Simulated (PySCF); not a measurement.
Fm⁶⁸⁺: ionisation energy

Fm⁶⁸⁺ [Ar] 3d10 4s2 4p2 (3P) → Fm⁶⁹⁺ [Ar] 3d10 4s2 4p1 (2P), as a difference of total energies. Computed with PySCF 2.14 in an even-tempered Gaussian basis (17 s from 12 bohr⁻², ratio 2.5; 14 p from 15 bohr⁻², ratio 2.5; 7 d from 27 bohr⁻², ratio 2.5; 4 f from 71 bohr⁻², ratio 2.7; 4 g from 110 bohr⁻², ratio 2.7), with scalar relativity by spin-free X2C-1e. Correlated levels: outer shells: [Ne] frozen; virtual orbitals above 40 to 60 times the deepest correlated orbital energy dropped. The calculations carry no spin-orbit coupling.

| method | ionisation energy (eV) |
| --- | --- |
| UHF | 5070.3 |
| LDA | 5072.8 |
| PBE | 5072.2 |
| PBE0 | 5072.0 |
| r2SCAN | 5072.4 |
| B3LYP | 5072.9 |
| r2SCANh | 5072.4 |
| MP2 (outer shells) | 5071.5 |
| SCS-MP2 (outer shells) | 5071.3 |

Spin-orbit coupling is strong in these open shells (close to jj coupling). The scalar numbers leave it out and a first-order estimate fails, so it can dominate the gap to the real levels.

Breit and QED terms and the two-electron picture change are absent.

For comparison: 5420 ± 50 eV (theoretical estimate listed by NIST; NIST Atomic Spectra Database, ionization energies).
